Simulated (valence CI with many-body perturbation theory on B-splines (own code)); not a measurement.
Th9+: magnetic and hyperfine properties of the levels

Calculated by configuration interaction combined with many-body perturbation theory (CI+MBPT): three valence electrons over a frozen Dirac-Fock core [Xe] 4f14 5d10, a basis of 7 s, 7 p, 7 d, 7 f, 4 g, 2 h functions for each j, with the one-electron correlation potential Σ1 (screened to all orders), the two-electron term Σ2, the three-electron term Σ3, Breit, model QED; selected single and double excitations, second order for the rest, scaled by the run's own slope (own B-spline code, finite nucleus).

No measured spectrum was set against this ion. As an estimate, levels hold to about 250 cm⁻¹ or 0.2 % of their energy and the worst to 1 %, as in measured heavy ions of charge 2 to 7; those with d or f electrons hold less well. Excitations out of the core, of the other parity, are not computed and may begin above about 59.4 eV (a cautious bound); beyond it only levels of the ground parity were kept, without lifetimes.

A/g_I is the dipole constant over the nuclear g factor μ/I (μ in nuclear magnetons, uniformly magnetised nucleus), B/Q the quadrupole constant per barn. Both hold the static response of the core; the bare values leave it out. Large factors of s and p1/2 electrons are usually good to 5 to 10 %; those of open d and f shells near neutrality can be off by tens of per cent, and small factors of p3/2, d and f electrons come from cancelling terms and can be off by a factor of two or in sign, in half-filled shells by more. B is blank for J = 1/2, where it vanishes, and for nearly pure S terms. Energies count from the lowest level.

Levels are named by their leading jj configuration (3d3/2^4 stands for four electrons in 3d with j = 3/2), which in mixed levels can hold well under half, so a name can repeat and another be missing. Letters in brackets count levels of one name in rising energy.

```tsv
Level	E (cm⁻¹)	g	A/g_I (MHz)	A/g_I bare	B/Q (MHz/b)	B/Q bare
(6s^2 6p1/2) J=1/2	0	0.665	66700	62400		
(6s^2 6p3/2) J=3/2	87578	1.334	4200	3480	10900	9610
(6s 6p1/2^2) J=1/2	151450	2.324	212000	196000		
(5f5/2 6s^2) J=5/2	173200	0.856	400	582	1420	923
(5f7/2 6s^2) J=7/2	179000	1.143	402	636	1730	1010
(6s 6p1/2 6p3/2) J=3/2 [a]	218870	1.675	51200	47000	9140	8070
(6s 6p1/2 6p3/2) J=5/2	232380	1.388	60800	56200	3660	3160
(6s 6p1/2 6p3/2) J=3/2 [b]	250160	0.951	-6000	-5740	9780	8740
(6s 6p1/2 6p3/2) J=1/2	256490	1.168	-66500	-62400		
(5f5/2 6s 6p1/2) J=5/2 [a]	304200	0.727	-13200	-12100	822	378
(6s^2 6d3/2) J=3/2	309590	0.734	-23700	-22100	532	176
(6s 6p3/2^2) J=5/2	310110	1.358	37500	34600	3220	2760
(5f7/2 6s 6p1/2) J=7/2 [a]	311680	1.095	18300	17200	-1450	-1770
(5f7/2 6s 6p1/2) J=7/2 [b]	316860	1.211	30800	29000	-380	-753
(5f5/2 6s 6p1/2) J=5/2 [b]	317040	1.103	7460	7260	2680	2110
(5f7/2 6s 6p1/2) J=9/2	323120	1.214	31000	29000	-4850	-4880
(5f5/2 6s 6p1/2) J=3/2	324760	0.737	-31500	-29300	-2490	-2460
(5f7/2 6s 6p1/2) J=5/2	331050	1.025	-21300	-19600	-519	-887
(5f7/2 6s 6p1/2) J=7/2 [c]	332700	1.013	683	894	3050	2260
(6s^2 6d5/2) J=5/2	340730	1.181	19100	17800	5710	4800
(6s 6p3/2^2) J=1/2	346500	1.847	226000	211000		
(6s 6p3/2^2) J=3/2	350080	1.145	-35400	-33600	-3240	-3000
(5f5/2 6s 6p3/2) J=7/2 [a]	391780	1.163	22700	21100	2050	1680
(5f7/2 6s 6p3/2) J=9/2 [a]	393510	1.251	22300	20900	5950	4970
(5f5/2 6s 6p3/2) J=5/2 [a]	394220	1.101	10200	9510	-2760	-2450
(5f7/2 6s 6p3/2) J=11/2	397720	1.273	22000	20600	12600	10500
(5f5/2 6s 6p3/2) J=3/2 [a]	397900	1.024	1930	1950	-4490	-3910
(5f5/2 6s 6p3/2) J=1/2	400100	-0.003	-78700	-72400		
(5f7/2 6s 6p3/2) J=7/2 [a]	402430	1.195	22800	21300	-3150	-3030
(6p1/2^2 6p3/2) J=3/2	406030	1.328	3410	2540	9500	8360
(5f7/2 6s 6p3/2) J=5/2 [a]	406160	1.048	-14500	-13300	-5480	-5040
(5f5/2 6s 6p3/2) J=9/2	411180	1.137	25400	23600	9220	7790
(6s^2 7s) J=1/2	414480	2.000	82300	77800		
(5f7/2 6s 6p3/2) J=3/2	420170	0.808	-46200	-42300	3010	2480
(5f5/2 6s 6p3/2) J=5/2 [b]	422940	0.960	10800	10100	-6890	-6330
(5f5/2 6s 6p3/2) J=7/2 [b]	423790	0.983	-10600	-9800	6730	5700
(5f7/2 6s 6p3/2) J=7/2 [b]	427440	1.052	-13400	-12300	-4330	-4320
(5f7/2 6s 6p3/2) J=9/2 [b]	429030	1.124	-12100	-11200	11100	9360
(5f5/2 6s 6p3/2) J=3/2 [b]	431910	0.786	24900	23600	2820	2310
(5f7/2 6s 6p3/2) J=5/2 [b]	437420	1.190	20000	19300	4450	3600
```

(1) Take the isotope of mass number 229, with I = 5/2, μ = 0.46 μN and Q = 3.11 b. What is the hyperfine structure of (6s^2 6p3/2) J=3/2?

## Answers

(1) From the table A = 773 MHz, B = 33800 MHz. Shifts from the centre of gravity in MHz: F = 1: 19600, F = 2: -5890, F = 3: -18800, F = 4: 11300.

The run behind this took 2.2 min on one thread of Intel Xeon at 2.3 GHz. The host was shared with other jobs.
